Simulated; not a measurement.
A set of 12 reactions (group exchange), with CCSD(T)/CBS values in kJ/mol:

```json
{"reaction": "`[CH3][AlH][SiH2][SnH3]` + `CF` → `[CH3][AlH][SiH2]CF` + `[SnH4]`", "ΔE": "43.2"}
{"reaction": "`C[S][SnH]([F])[F]` + `CC` → `C[CH2][SnH]([F])[F]` + CH₃SH", "ΔE": "71.5"}
{"reaction": "`I[SiH]1CS1` + `C=C(C)C` → `C[SiH]1CS1` + `C=C(C)I`", "ΔE": "88.4"}
{"reaction": "`F[SiH2][TeH]` + `N=C(N)F` → `N=C(N)[TeH]` + `F[SiH2]F`", "ΔE": "-103.3"}
{"reaction": "`O=C(S)[SeH]` + SiH₄ → `O=C([SiH3])[SeH]` + H₂S", "ΔE": "-9.7"}
{"reaction": "`C=C(O)[SiH2]C=O` + `CSCS` → `O=C[SiH2]CS` + `C=C(O)SC`", "ΔE": "-14.7"}
{"reaction": "`[SiH3]O[CH2][AlH][Cl]` + `C#C[SiH3]` → `C#C[SiH2][AlH][Cl]` + `CO[SiH3]`", "ΔE": "-14.8"}
{"reaction": "`ClC1C=C1` + CH₄ → `CC1C=C1` + HCl", "ΔE": "1.8"}
{"reaction": "`BN[SiH2]F` + SiH₄ → `BN[SiH2][SiH3]` + H–F", "ΔE": "152.3"}
{"reaction": "`[SiH3][CH2][GaH][Cl]` + `CC(O)(O)F` → `OC(O)(F)[SiH3]` + `C[CH2][GaH][Cl]`", "ΔE": "86.4"}
{"reaction": "`BCB(O)F` + `F[CH2][SnH3]` → `[BH2][SnH2][CH2]F` + `CB(O)F`", "ΔE": "15.9"}
{"reaction": "`CCC(N)=O` + `C[SiH2][TeH]` → `CC[SiH2][TeH]` + `CC(N)=O`", "ΔE": "9.0"}
```

Isolated molecules relaxed with PBE0-D4/def2-TZVP; ΔE leaves out vibrations. CBS: MP2 limit from def2 TZ/QZ plus the TZ coupled-cluster correction, frozen cores. This one scheme is used for every species. DFT in def2-TZVPP. B3LYP here is the variant with VWN-RPA as its local correlation; programs differ in this. def2 core potentials past Kr. For Ga, I, Se, Sn, Te outer-core shells are correlated without core-valence functions, which leaves a few kJ/mol of doubt a bond. Scalar relativity is left out up to krypton. One conformer a species, not always the lowest. Close contacts that the SMILES don't draw, and that count in the energies: F···Al 2.06 Å in `[CH3][AlH][SiH2]CF`.

**Question.** Give the mean, mean absolute and largest difference (level minus CCSD(T)/CBS, kJ/mol) for: PBE-D4, PBE0-D4, B3LYP-D4, ωB97X-V, r2SCAN, B3LYP, HF/def2-TZVPP, SCS-MP2/def2-TZVPP, CCSD/def2-TZVPP, CCSD(T)/def2-TZVPP, MP2/def2-QZVPP, SCS-MP2/def2-QZVPP, HF/CBS(def2), MP2/CBS(def2). (Best estimate.)

**Answer.** The calculation gave: 
```
             level  mean  mean absolute  largest
            PBE-D4   0.5            7.8    -22.5
           PBE0-D4   2.3            6.9     26.5
          B3LYP-D4   1.4            4.3      9.5
           ωB97X-V   2.4            4.8     22.3
            r2SCAN   3.7            5.5     16.6
             B3LYP   2.3            5.8     13.3
     HF/def2-TZVPP   7.4           10.3     34.4
SCS-MP2/def2-TZVPP   0.7            3.4     13.4
   CCSD/def2-TZVPP  -0.1            3.1      6.2
CCSD(T)/def2-TZVPP  -0.7            2.5     -6.4
    MP2/def2-QZVPP   1.2            3.2     -8.5
SCS-MP2/def2-QZVPP   1.1            2.8     13.3
      HF/CBS(def2)   7.4           10.2     37.1
     MP2/CBS(def2)   1.6            3.4     -8.5
```

The largest T1 diagnostic in the set is 0.015, for `O=C([SiH3])[SeH]` (customary mark 0.02).

CCSD(T)/CBS is a level of theory with its own doubt, and the functionals carry their triple-zeta basis error, so these figures describe this set and don't rank the functionals.

Wall-clock times of runs on species here (2 to 13 atoms): PBE-D4/def2-TZVPP single point (47 runs), 0.2 to 6.5 s each on 2 to 4 threads; B3LYP-D4/def2-TZVPP single point (47 runs), 0.25 to 12 s each on 2 to 4 threads; wB97X-V/def2-TZVPP single point (47 runs), 0.4 to 20 s each on 2 to 4 threads; MP2/def2-QZVPP single point (36 runs), 4.9 to 41 s each on 2 to 4 threads, plus one NVIDIA H100 GPU for one of the runs; PBE0-D4/def2-TZVP relaxation (47 runs), 0.6 s to 2.3 min each on 2 to 4 threads, plus one NVIDIA H100 GPU for one of the runs; PBE0-D4/def2-TZVP vibrational analysis (37 runs), 1.2 s to 5.1 min each on 2 to 4 threads, plus one NVIDIA H100 GPU for one of the runs. They ran on various AMD EPYC, Arm Neoverse and Intel Xeon processors (where recorded). Some hosts and some GPUs were shared, so the times are rough. The program was a development build.
